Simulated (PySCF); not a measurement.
# Ionisation energy of Fr⁵⁷⁺ by level of theory

Fr⁵⁷⁺ [Ar] 3d10 4s2 → Fr⁵⁸⁺ [Ar] 3d10 4s1 [4s1/2^1, M_J = 1/2], as a difference of total energies. Calculation: PySCF 2.14, in an even-tempered Gaussian basis (16 s from 9.6 bohr⁻², ratio 2.8; 13 p from 12 bohr⁻², ratio 2.8; 8 d from 22 bohr⁻², ratio 2.8; 4 f from 49 bohr⁻², ratio 3); the two-component X2C-1e Hamiltonian. Correlated levels: [Ne] frozen; the 72 highest virtual spinors dropped. "Screened" scales the spin-orbit matrix elements by Boettger's factors to mimic the two-electron term; Breit and QED terms are absent.

```csv
method,ionisation energy (eV)
GHF (spin-free),3806.4
GMP2 (spin-free),3809.1
GHF (screened spin-orbit),3805.5
GMP2 (screened spin-orbit),3808.4
```

Q: How much does correlation contribute at GMP2 (screened spin-orbit)?

A: 3808.4 − (3805.5) = 2.9 eV, measured against GHF (screened spin-orbit).

Breit and QED terms and the two-electron picture change are absent.

For comparison: 3828 ± 6 eV (theoretical estimate listed by NIST; NIST Atomic Spectra Database, ionization energies).
